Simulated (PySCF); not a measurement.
**C33H48: Orbital levels and atomic charges**

System: C33H48 (flake graphane).

Cartesian coordinates (Å):
```
  1 C     0.000   -0.072   -0.227
  2 C    -1.262    0.654    0.255
  3 C    -2.528   -0.071   -0.225
  4 C    -2.529   -1.530    0.257
  5 C    -1.262   -2.250   -0.225
  6 C     0.000   -1.525    0.257
  7 C     3.759    2.125   -0.230
  8 C     2.510    2.849    0.254
  9 C     1.257    2.111   -0.227
 10 C     1.262    0.654    0.255
 11 C     2.528   -0.071   -0.225
 12 C     3.769    0.685    0.259
 13 C    -3.769   -2.289   -0.227
 14 C    -3.760   -3.733    0.259
 15 C    -2.507   -4.441   -0.231
 16 C    -1.259   -3.706    0.254
 17 C     1.262   -2.250   -0.224
 18 C     2.529   -1.529    0.258
 19 C     2.503    4.297   -0.230
 20 C     1.256    5.016    0.262
 21 C     0.000    4.294   -0.221
 22 C     0.000    2.837    0.258
 23 C     3.769   -2.289   -0.226
 24 C     1.259   -3.706    0.254
 25 C     2.507   -4.441   -0.230
 26 C     3.761   -3.733    0.260
 27 C    -1.258    2.111   -0.227
 28 C    -1.256    5.016    0.263
 29 C    -2.503    4.297   -0.229
 30 C    -2.510    2.849    0.255
 31 C     0.000   -4.416   -0.231
 32 C    -3.759    2.125   -0.230
 33 C    -3.768    0.685    0.259
 34 H     0.000   -0.073   -1.324
 35 H    -1.261    0.654    1.352
 36 H    -2.530   -0.070   -1.322
 37 H    -2.531   -1.530    1.354
 38 H    -1.262   -2.248   -1.322
 39 H    -0.001   -1.524    1.354
 40 H     3.784    2.137   -1.323
 41 H     4.650    2.646    0.128
 42 H     2.509    2.851    1.351
 43 H     1.255    2.110   -1.323
 44 H     1.261    0.654    1.352
 45 H     2.531   -0.071   -1.322
 46 H     3.795    0.670    1.351
 47 H     4.675    0.202   -0.106
 48 H    -3.796   -2.272   -1.319
 49 H    -4.675   -1.807    0.139
 50 H    -3.783   -3.747    1.352
 51 H    -4.653   -4.251   -0.101
 52 H    -2.510   -4.470   -1.324
 53 H    -2.489   -5.473    0.129
 54 H    -1.261   -3.708    1.350
 55 H     1.263   -2.248   -1.321
 56 H     2.532   -1.530    1.355
 57 H     2.527    4.315   -1.322
 58 H     3.400    4.807    0.130
 59 H     1.260    5.045    1.355
 60 H     1.249    6.048   -0.097
 61 H     0.000    4.295   -1.317
 62 H     0.000    2.834    1.355
 63 H     3.796   -2.271   -1.318
 64 H     4.675   -1.807    0.140
 65 H     1.260   -3.709    1.351
 66 H     2.510   -4.471   -1.323
 67 H     2.489   -5.473    0.130
 68 H     3.784   -3.747    1.352
 69 H     4.653   -4.250   -0.101
 70 H    -1.256    2.110   -1.324
 71 H    -1.260    5.042    1.355
 72 H    -1.249    6.048   -0.095
 73 H    -2.526    4.314   -1.322
 74 H    -3.399    4.807    0.130
 75 H    -2.510    2.850    1.351
 76 H     0.000   -4.448   -1.324
 77 H     0.000   -5.449    0.128
 78 H    -3.784    2.138   -1.323
 79 H    -4.650    2.647    0.129
 80 H    -3.794    0.670    1.351
 81 H    -4.675    0.202   -0.105
```

Method: PBE0/6-31G*, gas phase, PySCF, fitting set def2-universal-JFIT up to Ne and JKFIT beyond, grid level 1.

**Question.** Give the orbital energies near the gap.

**Answer.** 
```json
{"orbital": "HOMO-4", "eV": "-7.75"}
{"orbital": "HOMO-3", "eV": "-7.70"}
{"orbital": "HOMO-2", "eV": "-7.21"}
{"orbital": "HOMO-1", "eV": "-6.53"}
{"orbital": "HOMO", "eV": "-6.52"}
{"orbital": "LUMO", "eV": "1.89"}
{"orbital": "LUMO+1", "eV": "2.62"}
{"orbital": "LUMO+2", "eV": "2.95"}
{"orbital": "LUMO+3", "eV": "2.96"}
```

**Question.** Give the partial charges of the non-hydrogen atoms.

**Answer.** 
```
atom  Mulliken    IAO  Hirshfeld
  C1     -0.14  -0.11      -0.02
  C2     -0.14  -0.11      -0.02
  C3     -0.13  -0.10      -0.02
  C4     -0.13  -0.10      -0.02
  C5     -0.13  -0.11      -0.02
  C6     -0.14  -0.11      -0.02
  C7     -0.32  -0.25      -0.06
  C8     -0.14  -0.10      -0.02
  C9     -0.13  -0.11      -0.02
 C10     -0.14  -0.11      -0.02
 C11     -0.13  -0.10      -0.02
 C12     -0.33  -0.25      -0.06
 C13     -0.33  -0.25      -0.06
 C14     -0.33  -0.25      -0.06
 C15     -0.32  -0.25      -0.06
 C16     -0.14  -0.10      -0.02
 C17     -0.13  -0.11      -0.02
 C18     -0.13  -0.10      -0.02
 C19     -0.32  -0.25      -0.06
 C20     -0.32  -0.25      -0.06
 C21     -0.14  -0.10      -0.02
 C22     -0.13  -0.11      -0.02
 C23     -0.33  -0.25      -0.06
 C24     -0.14  -0.10      -0.02
 C25     -0.32  -0.25      -0.06
 C26     -0.33  -0.25      -0.06
 C27     -0.13  -0.11      -0.02
 C28     -0.32  -0.25      -0.06
 C29     -0.32  -0.25      -0.06
 C30     -0.14  -0.10      -0.02
 C31     -0.31  -0.25      -0.06
 C32     -0.32  -0.25      -0.06
 C33     -0.33  -0.25      -0.06
```

Time and hardware: the PySCF run behind this (81 atoms in its input) took 1.8 min of wall time on 4 threads of Arm Neoverse N1, with a peak memory of 2.4 GiB. The host was shared, so the time is rough.
